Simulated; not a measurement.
def2 core potentials replace the inner electrons of Sn.

Cartesian coordinates (Å):
```xyz
66

Sn     2.2768     0.0771     1.1843
O      1.0045     1.7760     0.9767
Sn    -1.1028     2.0219     1.2405
O     -1.9151     0.0711     0.9464
Sn    -1.0672    -1.8813     1.1483
O      1.0239    -1.6286     0.8813
O      1.9793     0.1253    -0.9222
Sn     1.1344     2.0712    -1.1429
O     -0.9597     1.8185    -0.8725
Sn    -2.2185     0.1188    -1.1686
O     -0.9405    -1.5727    -0.9640
Sn     1.1676    -1.8155    -1.2383
O      3.9595     1.5017     0.8499
O      3.2082     2.8091    -0.8694
C      4.0595     2.4159    -0.0165
H      5.0395     2.9601    -0.0339
O      0.7889     4.2316    -0.7396
O     -0.6863     4.1916     1.0070
C      0.0603     4.7537     0.1528
H      0.0786     5.8737     0.1936
O     -3.1622     2.8033     0.8764
O     -3.9064     1.5199    -0.8623
C     -3.9988     2.4431     0.0010
H     -4.9606     3.0188    -0.0162
O     -3.9003    -1.3061    -0.8395
O     -3.1410    -2.6255     0.8660
C     -3.9945    -2.2304     0.0169
H     -4.9708    -2.7813     0.0274
O     -0.7178    -4.0423     0.7123
O      0.7615    -3.9884    -1.0302
C      0.0100    -4.5572    -0.1826
H     -0.0091    -5.6768    -0.2363
O      3.2224    -2.6017    -0.8824
O      3.9628    -1.3283     0.8666
C      4.0583    -2.2432    -0.0043
H      5.0221    -2.8156     0.0062
C      2.4825    -0.0027     3.3107
C      2.0080     0.9702     4.1033
H      2.9782    -0.9019     3.7145
H      1.5168     1.8675     3.6930
H      2.0926     0.9145     5.2038
C     -1.2891     2.2006     3.3634
C     -1.9292     1.2765     4.0958
H     -0.8408     3.1022     3.8146
H     -2.3833     0.3795     3.6431
H     -2.0261     1.3775     5.1921
C     -1.1124    -2.1396     3.2734
C     -2.1142    -2.7664     3.9090
H     -0.2431    -1.7242     3.8136
H     -2.9802    -3.1804     3.3670
H     -2.1063    -2.8934     5.0070
C      1.1627     2.2636    -3.2756
C      2.1977     2.7919    -3.9469
H      0.2545     1.9009    -3.7894
H      3.0990     3.1619    -3.4311
H      2.1817     2.8832    -5.0484
C     -2.4155     0.1910    -3.2976
C     -1.9586    -0.7940    -4.0866
H     -2.8963     1.0962    -3.7065
H     -1.4781    -1.6983    -3.6780
H     -2.0456    -0.7389    -5.1871
C      1.3497    -1.9124    -3.3695
C      1.2835    -3.0662    -4.0515
H      1.5293    -0.9442    -3.8696
H      1.1152    -4.0320    -3.5477
H      1.4015    -3.0905    -5.1502
```
Charge 0, spin multiplicity 1.

Problem. Predict the LUMO, dipole moment, total energy, HOMO–LUMO gap, vertical ionisation energy (Delta-SCF) and HOMO from PBE-D3(BJ)/def2-SVP.

Solution. 
The LUMO comes out as -2.28 eV, the dipole moment comes out as 0.38 D and the total energy is -3336.9108 Ha. The HOMO–LUMO gap is 4.06 eV and the vertical ionisation energy (Delta-SCF) is 7.78 eV. The HOMO is -6.34 eV.
